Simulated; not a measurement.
Results of a calculation; reference values are marked as such.
Ds I, 110 electrons, occupied as [Rn] 5f14 6d9 7s1 (a chosen configuration; the ground configuration is not known).

Level of theory: scalar-relativistic Kohn-Sham, TASK exchange with Perdew-Wang LDA correlation, spin-unpolarised, spherical densities, finite nucleus; meta-GGA in the generalised Kohn-Sham scheme; Fermi nuclear charge, rms radius 6.05 fm (estimated from 0.836 A^(1/3) + 0.57 fm) (a radial shooting solver on a logarithmic mesh with Libxc functionals).

Energy parts (hartree):
total: -44678.3670
kinetic: 58222.2656
electron-nucleus: -118277.8200
Hartree: 16031.0240
exchange-correlation: -653.8365

Orbitals (lengths in bohr, moments of r in powers of bohr; r(max) is where P^2 peaks):
| orbital | occ. | eigenvalue (hartree) | r(max) | <r> | <1/r> | <r^2> |
|---|---|---|---|---|---|---|
| 1s | 2 | -6730.085 | 0.005536 | 0.01016 | 178.6 | 0.0001500 |
| 2s | 2 | -1359.600 | 0.03555 | 0.04263 | 42.19 | 0.002186 |
| 2p | 6 | -1034.920 | 0.03264 | 0.04257 | 30.60 | 0.002234 |
| 3s | 2 | -363.1235 | 0.1026 | 0.1111 | 15.11 | 0.01420 |
| 3p | 6 | -276.1123 | 0.1106 | 0.1202 | 11.97 | 0.01681 |
| 3d | 10 | -221.0175 | 0.09153 | 0.1108 | 10.79 | 0.01433 |
| 4s | 2 | -102.7982 | 0.2275 | 0.2372 | 6.613 | 0.06354 |
| 4p | 6 | -74.53917 | 0.2532 | 0.2648 | 5.429 | 0.07962 |
| 4d | 10 | -53.49270 | 0.2558 | 0.2734 | 4.861 | 0.08589 |
| 4f | 14 | -33.62687 | 0.2160 | 0.2602 | 4.502 | 0.07812 |
| 5s | 2 | -26.10103 | 0.4553 | 0.4710 | 3.117 | 0.2482 |
| 5p | 6 | -16.74275 | 0.5193 | 0.5431 | 2.565 | 0.3311 |
| 5d | 10 | -9.11527 | 0.5720 | 0.6148 | 2.185 | 0.4285 |
| 5f | 14 | -2.08142 | 0.6390 | 0.7521 | 1.732 | 0.6621 |
| 6s | 2 | -4.49341 | 0.9124 | 0.9784 | 1.398 | 1.069 |
| 6p | 6 | -2.02507 | 1.110 | 1.236 | 1.067 | 1.720 |
| 6d | 9 | -0.21106 | 1.485 | 1.905 | 0.6870 | 4.294 |
| 7s | 1 | -0.31366 | 2.198 | 2.558 | 0.5000 | 7.416 |

The highest occupied level is 6d at -5.743 eV. The electron density at the nucleus is 3.387e+07 e/bohr^3 (large components only). Summed over all electrons, <r^2> = 77.40 bohr^2, which gives a Langevin (diamagnetic) susceptibility term of -61.3 x 10^-6 cm^3/mol. The density falls to 0.001 e/bohr^3 at r = 4.33 bohr.

The run behind this took 0.21 s on one thread (processor not recorded).
